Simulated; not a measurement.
Reaction (ligand exchange at a Zn–O bond): `[SiH3][O][Zn][Cl]` + HCl → `[Cl][Zn][Cl]` + `O[SiH3]`

Program: an electronic-structure code. Geometries: PBE0-D4/def2-TZVP. ΔE: electronic, gas phase. CBS: MP2 limit from def2 TZ/QZ plus the TZ coupled-cluster correction, frozen cores. This one scheme is used for every species. DFT in def2-TZVPP. B3LYP here is the variant with VWN-RPA as its local correlation; programs differ in this. HSE06 is defined as in plane-wave codes. Scalar relativity is left out up to krypton. One conformer a species, not always the lowest.

`[SiH3][O][Zn][Cl]`:

```xyz
7

Si    0.692    0.995    0.067
O    -0.631    0.065    0.237
Zn   -1.279   -1.541   -0.032
Cl   -2.125   -3.417   -0.316
H     1.096    1.107   -1.364
H     1.850    0.435    0.822
H     0.398    2.356    0.587
```

HCl:

Z-matrix (Å, degrees):
```
Cl
H 1 1.279
```

`[Cl][Zn][Cl]`:

Z-matrix (Å, degrees):
```
Zn
Cl 1 2.084
Cl 1 2.083 2 180.0
```

`O[SiH3]`:

Z-matrix (Å, degrees):
```
Si
O 1 1.648
H 1 1.489 2 111.7
H 1 1.489 2 111.7 3 120.9
H 1 1.481 2 105.9 3 -119.6
H 2 0.957 1 117.9 3 -60.5
```

```
             level  ΔE (kJ/mol)  difference from CCSD(T)/CBS
            B97M-V        -72.6                         -1.0
        r2SCAN0-D4        -78.1                         -6.5
          HSE06-D4        -78.0                         -6.4
            revPBE        -75.9                         -4.3
              PBE0        -79.4                         -7.8
             B3LYP        -74.3                         -2.7
RPA@PBE/def2-TZVPP        -57.4                         14.2
     CCSD/def2-SVP        -53.0                         18.6
    MP2/def2-TZVPP        -64.3                          7.3
   CCSD/def2-TZVPP        -66.3                          5.3
       CCSD(T)/CBS        -71.6                            0
```

Largest T1 diagnostic among the species: 0.015.

From r2SCAN to r2SCAN0 (25 % exact exchange), in def2-TZVPP and without D4, ΔE moves by −4.5 kJ/mol. Leaving LDA and LC-ωPBE aside and taking each functional with its dispersion term where it has one, the values, not all of them listed here, spread over 11.2 kJ/mol, from r2SCAN0-D4 to BLYP-D4. LDA lies +3.7 kJ/mol from PBE without D4.

Wall times of runs on species here (2 to 7 atoms): CCSD(T)/def2-SVP single point (2 runs), 0.1 to 0.4 s each on 2 threads; PBE0-D4/def2-TZVPP single point (4 runs), 0.2 to 3.1 s each on 2 to 4 threads; LC-wPBE/def2-TZVPP single point (2 runs), 0.85 to 2.4 s each on 4 threads; CCSD(T)/def2-TZVPP single point (2 runs), 0.25 to 5.5 s each on 2 threads; B97M-V/def2-TZVPP single point (4 runs), 0.7 to 9 s each on 2 to 4 threads; PBE0-D4/def2-TZVP vibrational analysis (4 runs), 1.5 to 87 s each on 2 to 4 threads. They ran on Arm Neoverse V1 or Arm Neoverse V2 (where recorded). Some hosts were shared, so the times are rough. The program was a development build.
